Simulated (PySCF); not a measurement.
Order these species by their calculated properties.

Species are written as SMILES; each is one conformer at its optimised geometry, gas phase, non-relativistic unless stated. Electronic properties by PySCF.

The conformers computed, where there is a choice (atom-mapped SMILES and torsion angles):
- `[CH:1]#[C:2][CH2:3][C+:4]([CH3:5])[C:6]#[C:7][CH3:8]`: C2–C3–C4–C5 -1°
- `[F:1][C:2]([F:3])([Cl:4])[C:5]([Cl:6])([Cl:7])[Cl:8]`: F1–C2–C5–Cl6 -59°
- `[CH3:1][S:2][c:3]1[cH:4][cH:5][p:6][c:7]([F:8])[n:9]1`: C1–S2–C3–C4 180°
- `[CH:1]#[C:2][C@@H:3]([F:4])[C:5]([F:6])([F:7])[CH2:8][SH:9]`: C2–C3–C5–F6 -178°, C3–C5–C8–S9 58°, H–S9–C8–C5 64°
- `[CH3:1][CH2:2][PH:3][C:4](=[O:5])[O:6][CH3:7]`: C1–C2–P3–C4 84°, C2–P3–C4–O5 -32°, P3–C4–O6–C7 176°
- `[CH3:1][N:2]([CH3:3])[c:4]1[cH:5][p:6][cH:7][s:8]1`: C1–N2–C4–C5 165°
- `[CH2:1]=[CH:2][P@:3]([CH3:4])(=[O:5])[CH2:6][OH:7]`: C1–C2–P3–C4 126°, C2–P3–C6–O7 176°, H–O7–C6–P3 -47°
- `[CH2:1]=[C:2]([CH3:3])[P@@:4]([CH3:5])(=[O:6])[OH:7]`: C1–C2–P4–C5 -129°, H–O7–P4–C2 -115°
- `[CH3:1][C+:2]([CH3:3])[CH:4]1[CH2:5][CH2:6]1`: C1–C2–C4–C5 -35°

(1) Rank by HOMO energy, highest first (B3LYP/def2-SVPD at GFN2-xTB geometries).
A. `CCPC(=O)OC`
B. `SCC([C@@H](C#C)F)(F)F`
C. `CSc1ccpc(F)n1`
D. `C#CC[C+](C)C#CC`
E. `C(F)(Cl)(F)C(Cl)(Cl)Cl`

(2) Rank by dipole moment, highest first (B3LYP/def2-SVPD at GFN2-xTB geometries).
A. `C#C[C@@H](F)C(F)(F)CS`
B. `CN(C)c1cpcs1`
C. `CCPC(=O)OC`
D. `C=C[P@](C)(=O)CO`
E. `ClC(Cl)(C(F)(F)Cl)Cl`

(3) By how much do the two ends of that ranking differ?

(4) Rank by static isotropic polarisability, lowest first (B3LYP/def2-SVPD at GFN2-xTB geometries).
A. `CCPC(=O)OC`
B. `c1(F)nc(SC)ccp1`
C. `N(C)(c1cpcs1)C`
D. `FC(F)(Cl)C(Cl)(Cl)Cl`

(5) By how much do the two ends of that ranking differ?

(6) Rank by HOMO–LUMO gap, lowest first (B3LYP/def2-SVPD at GFN2-xTB geometries).
A. `C=C[P@](C)(=O)CO`
B. `CN(C)c1cpcs1`
C. `CSc1ccpc(F)n1`
D. `C#C[C@@H](F)C(F)(F)CS`
E. `C(F)(Cl)(F)C(Cl)(Cl)Cl`
F. `CCPC(=O)OC`

(7) By how much do the two ends of that ranking differ?

(8) Rank by smallest rotational constant, lowest first (GFN2-xTB).
A. `C#CC[C+](C)C#CC`
B. `C=C[P@](C)(=O)CO`
C. `N#CC1(F)C(F)=C1F`
D. `CCPC(=O)OC`
E. `C#C[C@@H](F)C(F)(F)CS`
F. `C[C+](C)C1CC1`
G. `CSC1=NC(F)=PC=C1`
H. `C=C(C)[P@@](C)(=O)O`

(9) By how much do the two ends of that ranking differ?

(10) Rank by electronic spatial extent ⟨r²⟩ about the centre of nuclear charge, highest first (B3LYP/def2-SVPD at GFN2-xTB geometries).
A. `C=C[P@](C)(=O)CO`
B. `N#CC1(F)C(F)=C1F`
C. `CSc1ccpc(F)n1`
D. `C#CC[C+](C)C#CC`
E. `C#C[C@H](C(CS)(F)F)F`
F. `CCPC(=O)OC`
G. `c1sc(cp1)N(C)C`
H. `FC(F)(Cl)C(Cl)(Cl)Cl`

Results:

(1) C (-6.35 eV), A (-7.04 eV), B (-7.32 eV), E (-8.97 eV), D (-11.72 eV).

(2) D (3.73 D), B (3.43 D), A (2.66 D), C (1.43 D), E (0.70 D).

(3) By 3.03 D, between `C=C[P@](C)(=O)CO` and `FC(F)(Cl)C(Cl)(Cl)Cl`.

(4) D (81.7 au), A (84.3 au), C (113.0 au), B (118.8 au).

(5) By 37.1 au, between `CSc1ccpc(F)n1` and `FC(F)(Cl)C(Cl)(Cl)Cl`.

(6) C (4.24 eV), B (4.44 eV), A (6.21 eV), F (6.56 eV), D (6.67 eV), E (7.43 eV).

(7) By 3.19 eV, between `FC(F)(Cl)C(Cl)(Cl)Cl` and `CSc1ccpc(F)n1`.

(8) G (0.615 GHz), A (0.767 GHz), E (0.890 GHz), D (1.039 GHz), C (1.388 GHz), B (1.447 GHz), H (1.615 GHz), F (2.174 GHz).

(9) By 1.559 GHz, between `C[C+](C)C1CC1` and `CSc1ccpc(F)n1`.

(10) C (1689 bohr²), H (1481 bohr²), D (1433 bohr²), G (1385 bohr²), E (1356 bohr²), F (1159 bohr²), A (966 bohr²), B (869 bohr²).

Time and hardware: 10 timed runs behind this (inputs of 8 to 17 atoms) took 31 s to 2.2 min of wall time each (median 43 s), on one thread of various Arm Neoverse and Intel Xeon processors (where recorded). Some hosts were shared with other jobs.
